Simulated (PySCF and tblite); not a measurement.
C7H12O, numbered as in [CH3:1][C@@H:2]1[CH2:3][CH2:4][CH2:5][C:6](=[O:7])[CH2:8]1. Level: PBE0-D3(BJ)/pcSseg-1//GFN2-xTB, thermal terms from GFN2-xTB, symmetry numbers and mirror pairs counted. Conformers within 2.5 kcal/mol (GFN2-xTB free energy) were kept, 5 at most. GIAO shieldings: PBE0/pcSseg-1. Shifts are against TMS (¹H), TMS (¹³C) at the same level. Codes: tblite and PySCF.

The 6-ring runs over atoms 2–3–4–5–6–8.

Two conformers hold nearly all the population. I: 6-ring chair (all substituents equatorial); δ(H2) = 1.60 ppm. II: 6-ring chair (C1 axial); δ(H2) = 2.34 ppm. The average over the ensemble at 298.15 K is 1.73 ppm.

(1) What populations and free-energy difference follow from a two-state model?

Answers

(1) p(I) = (1.73 − 2.34)/(1.60 − 2.34) = 0.82, so K = p(II)/p(I) = 0.21 and G(II) − G(I) = −RT ln K = 0.92 kcal/mol. The weights computed directly are 82.0 % and 17.7 %, with 0.4 % in minor conformers.

Run time: the run behind this (20 atoms in its input) took 3.1 min (wall time) on one thread of AMD EPYC. The host was shared with other jobs, which can slow a run.
